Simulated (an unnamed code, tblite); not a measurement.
Cost and result up the ladder for methyldiphenylsulfonium nonaflate (C17H13F9O3S2) (44 atoms). The state is a singlet with charge 0. Geometry: r2SCAN-D4/def2-SVP.

Cartesian coordinates in Å:
```
C -2.467 0.709 -0.945
S -1.120 -0.303 -0.282
C -1.170 0.059 1.464
C -2.348 0.141 2.218
C -2.258 0.486 3.567
C -1.010 0.756 4.143
C 0.155 0.688 3.373
C 0.083 0.341 2.021
C -1.801 -1.962 -0.467
C -2.293 -2.749 0.578
C -2.732 -4.045 0.290
C -2.675 -4.537 -1.018
C -2.159 -3.743 -2.047
C -1.702 -2.451 -1.779
H -3.425 0.421 -0.493
H -2.437 0.539 -2.029
H -2.168 1.744 -0.733
H -3.324 -0.062 1.767
H -3.168 0.553 4.170
H -0.949 1.034 5.199
H 1.127 0.918 3.818
H 0.976 0.318 1.392
H -2.322 -2.372 1.603
H -3.117 -4.673 1.099
H -3.022 -5.552 -1.232
H -2.093 -4.133 -3.067
H -1.257 -1.825 -2.561
O 1.076 2.432 -3.282
S 0.649 1.420 -2.318
O 0.198 1.925 -0.984
O -0.213 0.322 -2.846
C 2.215 0.493 -1.880
F 1.971 -0.326 -0.820
F 2.565 -0.281 -2.924
C 3.461 1.345 -1.539
F 3.883 1.966 -2.649
F 4.430 0.476 -1.140
C 3.309 2.400 -0.417
F 2.619 3.449 -0.873
F 2.668 1.856 0.646
C 4.666 2.930 0.119
F 4.434 4.006 0.874
F 5.273 2.013 0.871
F 5.472 3.276 -0.883
```

The unnamed code on 2 threads of AMD EPYC 7R13 on a shared host and a share (18 GiB) of an NVIDIA H100 80GB HBM3; xTB runs through tblite on one thread. Times are rough, summed over both states, and most runs start from the orbitals of an earlier one. PBE0-D4/def2-TZVP serves as the yardstick here, not as an exact answer. The other state is a doublet.

The xTB rows come from tblite. Single mean-field runs in def2-TZVP are fitted with def2-universal-jkfit. HOMO above LUMO, or a gap near zero within one spin, warns that the state may not be the lowest or that an electron is smeared out.

Raw xTB energies of ions are shifted by several eV.

```tsv
level	functions	vertical IE (eV)	difference from PBE0-D4/def2-TZVP (eV)	remarks
GFN1-xTB	160	14.56	5.58	–
BHLYP-D4/def2-TZVP	1051	9.43	0.46	–
PBE0-D4/def2-TZVP	1051	8.98	0.00	–
GFN2-xTB	147	13.54	4.57	–
PBE-D4/def2-TZVP (with forces)	1051	8.35	-0.63	gap within one spin near zero (+1 doublet)
```

Task: Estimate how long each takes.

Result: BHLYP-D4/def2-TZVP 33 s; PBE-D4/def2-TZVP (with forces) 36 s; PBE0-D4/def2-TZVP 36 s. On shared hardware such times vary by a factor of up to 3.

Wall-clock times with 44 atoms in the input: BHLYP-D4/def2-TZVP single point in the unnamed code (2 runs), 8 to 25 s each on one NVIDIA H100 GPU, with 2 threads; PBE-D4/def2-TZVP single point in the unnamed code (2 runs), 9 to 27 s each on one NVIDIA H100 GPU, with 2 threads; PBE0-D4/def2-TZVP single point in the unnamed code (2 runs), 6 to 30 s each on one NVIDIA H100 GPU, with 2 threads. They ran on 2 threads of AMD EPYC 7R13, plus one NVIDIA H100 GPU. Each time covers all that its run computed. The machines and some GPUs were shared with other jobs. The unnamed code was a development build.
